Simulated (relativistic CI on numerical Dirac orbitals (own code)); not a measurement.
**Energy levels of Pa⁵⁶⁺**

These numbers are calculated, not measured: Dirac-Coulomb-Breit CI, orbitals from a KLI potential per configuration, model QED, unscaled Slater integrals (own radial code, finite nucleus).

CI space (outside the closed core [Ar] 3d10): 4s²4p⁵, 4s4p⁶, 4s²4p⁴4d, 4s²4p⁴4f, 4s4p⁵4d, 4s4p⁵4f, 4s²4p³4d4f, 4p⁶4d, 4s4p⁴4d², 4p⁶4f, 4s4p⁴4f², 4p⁵4d², 4p⁴4d³, 4p⁴4d²4f. Double excitations out of closed p, d and f shells are left out; levels of such configurations are missing from the list, as are those of other unlisted configurations, and high levels can miss mixing partners.

The lowest level is 4s²4p⁵ ²P°3/2, with 100 % of that term; Hund's rules for 4s²4p⁵ give ²P° with J = 3/2, in agreement.

```csv
No.,Configuration,Term,J,E (eV),%,Next component (%),Lifetime (s)
1,4s²4p⁵,²P°,3/2,0.000,100,,
2,4s²4p⁴4d,⁴D,3/2,209.004,34,33 ²D,1.51e-10
3,4s²4p⁴4d,⁴D,5/2,213.381,36,24 ²F,7.81e-11
4,4s²4p⁴4d,⁴P,1/2,213.727,50,27 ²P,1.53e-11
5,4s²4p⁴4d,²F,7/2,215.751,36,29 ²G,6.91e-03
6,4s²4p⁴4d,²D,3/2,228.290,65,18 ⁴F,1.50e-10
7,4s²4p⁴4d,²F,7/2,268.702,48,42 ⁴D,9.51e-07
8,4s²4p⁴4d,⁴F,9/2,270.393,68,32 ²G,1.05e-06
9,4s²4p⁴4d,²P,1/2,275.317,58,22 ²S,3.64e-12
10,4s²4p⁵,²P°,1/2,285.872,99,,3.72e-09
11,4s²4p⁴4d,²D,5/2,288.292,54,22 ⁴P,1.41e-10
12,4s²4p⁴4d,²P,3/2,296.151,40,33 ²D,7.81e-13
13,4s²4p⁴4d,²D,5/2,301.133,58,17 ⁴D,5.72e-13
14,4s4p⁶,²S,1/2,438.926,87,6 4s²4p⁴4d ⁴P,3.51e-13
15,4s²4p⁴4d,⁴D,1/2,487.773,80,15 ²P,1.51e-11
16,4s²4p⁴4d,⁴F,3/2,494.645,34,32 ⁴D,6.80e-11
17,4s²4p⁴4d,⁴F,5/2,499.483,49,37 ²F,7.08e-12
18,4s²4p⁴4d,²G,7/2,501.038,59,25 ²F,7.92e-09
19,4s²4p⁴4d,²D,5/2,523.929,48,27 ²F,1.37e-13
20,4s²4p⁴4d,²P,3/2,525.030,42,27 ²D,1.39e-13
21,4s²4p⁴4d,²S,1/2,526.349,33,31 ²P,9.17e-14
22,4s²4p⁴4f,²F°,5/2,527.842,42,40 ⁴F°,1.73e-12
23,4s²4p⁴4f,²D°,3/2,530.592,38,36 ⁴D°,1.67e-12
24,4s²4p⁴4f,⁴F°,7/2,532.629,41,23 ²G°,1.48e-12
25,4s²4p⁴4f,⁴D°,1/2,533.938,66,33 ²P°,1.62e-12
26,4s²4p⁴4f,²G°,9/2,535.666,36,30 ⁴G°,1.18e-12
27,4s²4p⁴4f,²F°,5/2,546.884,56,19 ⁴D°,1.38e-12
28,4s²4p⁴4f,²G°,9/2,548.524,49,40 ⁴F°,1.89e-12
29,4s²4p⁴4d,⁴D,7/2,550.337,45,38 ⁴F,4.36e-09
30,4s²4p⁴4f,⁴G°,11/2,550.437,67,33 ²H°,1.67e-12
```

Energies count from the lowest computed level; ° marks odd parity; lifetimes are radiative, by E1, M1, E2, M2, E3 decay to levels of this space only.

The mean weight of the leading LS term, summed over parents, in these 30 levels is 54 %, and that of the leading jj configuration (from the same eigenvectors) 97 %, so jj coupling describes them better and the LS labels are nominal.

At this charge energies of transitions that change n are usually good to better than 1 %, and those within a shell (Δn = 0) to a few per cent.

LS names give the leading component of a level, which can be under half, so a name can repeat, a term be missing and a line seem to break the LS rules.

The run behind this took 1.7 s (wall time) on one thread of Arm Neoverse V1. The host was shared, so the time is rough.
